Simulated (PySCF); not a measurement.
How do the members of this family differ from one of them?

PySCF, CAM-B3LYP/def2-SVPD, density fitting, gas phase; each molecule at its own PBE0-D3(BJ)/def2-SVP geometry, one conformer. Singlet excitations by full TDDFT with frozen cores and triplets by Tamm–Dancoff TDDFT. 

Reference: `C=C[Si](C=C)(NC)NC`, with HOMO energy -7.83 eV, LUMO energy 0.86 eV, lowest singlet excitation 5.66 eV, lowest triplet excitation 4.23 eV, mean polarisability 113.7 au and dipole moment 0.34 D.

Changes against it:

```
                            molecule  Δ HOMO energy (eV)  Δ LUMO energy (eV)  Δ lowest singlet excitation (eV)  Δ lowest triplet excitation (eV)  Δ mean polarisability (au)  Δ dipole moment (D)
        C=C[Si](C=C)(N1CCCC1)N1CCCC1               +0.73               -0.19                             -0.69                             -0.06                       +60.6                +0.50
                C=C[Si](C=C)(OCC)OCC               -1.22               -0.28                             +0.54                             -0.03                       +15.1                +1.02
C=C[Si](C=C)([Si](C)(C)C)[Si](C)(C)C               +0.29               -0.31                             -0.36                             -0.25                       +91.5                -0.07
        C=C[Si](C=C)(OC(C)=O)OC(C)=O               -1.52               -0.58                             +0.14                             -0.05                       +15.4                +1.88
```

Rows whose labels were lost:

```
row  Δ HOMO energy (eV)  Δ LUMO energy (eV)  Δ lowest singlet excitation (eV)  Δ lowest triplet excitation (eV)  Δ mean polarisability (au)  Δ dipole moment (D)
  P               -0.57               -0.61                             -0.30                             -0.21                       +93.8                -0.09
  Q               +0.18               -0.16                             -0.10                             -0.13                       +47.2                -0.33
  R               -0.50               -0.09                             +0.69                             -0.05                       +54.8                -0.30
```

Task: Which row belongs to which of `C=C[Si](C=C)(C(C)(C)C)C(C)(C)C`, `C=C[Si](C=C)(c1ccccc1)c1ccccc1` and `C=C[Si](C=C)(NC(C)C)NC(C)C`?

Result: P = `C=C[Si](C=C)(c1ccccc1)c1ccccc1`, Q = `C=C[Si](C=C)(NC(C)C)NC(C)C` and R = `C=C[Si](C=C)(C(C)(C)C)C(C)(C)C`. P and Q are told apart most clearly by the mean polarisability (+93.8 against +47.2 au); P and R are told apart most clearly by the mean polarisability (+93.8 against +54.8 au); Q and R are told apart most clearly by the lowest singlet excitation (-0.10 against +0.69 eV).

Cost: 8 timed runs behind this (TDDFT CAM-B3LYP/def2-SVPD; inputs of 23 to 37 atoms) took 60 s to 6.5 min of wall time each (median 3.2 min), on 2 threads of various AMD EPYC and Intel Xeon processors. The hosts were shared with other jobs.
